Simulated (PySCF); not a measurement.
Stepwise substitution at one centre (In SiH3-N(CH3)2). Isolated molecules, 0 K electronic values unless said otherwise. One relaxed conformer stands for each flexible species; it need not be the lowest. Strings in code marks are SMILES.

The LUMO from two functionals at the same geometries (B3LYP-D3(BJ)/def2-SVP), both in PySCF: PBE-D3(BJ)/def2-TZVP and M06-2X/def2-TZVP. 

```json
[
 {"species": "0 of 3 SiH3 replaced by N(CH3)2 (`[SiH3][In]([SiH3])[SiH3]`)", "PBE-D3(BJ)/def2-TZVP (eV)": "-3.22", "M06-2X/def2-TZVP (eV)": "-1.95"},
 {"species": "1 of 3 SiH3 replaced by N(CH3)2", "PBE-D3(BJ)/def2-TZVP (eV)": "-2.38", "M06-2X/def2-TZVP (eV)": "-1.22"},
 {"species": "2 of 3 SiH3 replaced by N(CH3)2", "PBE-D3(BJ)/def2-TZVP (eV)": "-1.70", "M06-2X/def2-TZVP (eV)": "-0.61"},
 {"species": "3 of 3 SiH3 replaced by N(CH3)2 (`C[N](C)[In]([N](C)C)[N](C)C`)", "PBE-D3(BJ)/def2-TZVP (eV)": "-1.77", "M06-2X/def2-TZVP (eV)": "-0.36"}
]
```

Over these rows, drawn at random from the members with no instability flagged (it was tested for open shells, ions and some series alone), PBE minus M06-2X: mean -1.23 eV, from -1.41 eV to -1.09 eV.
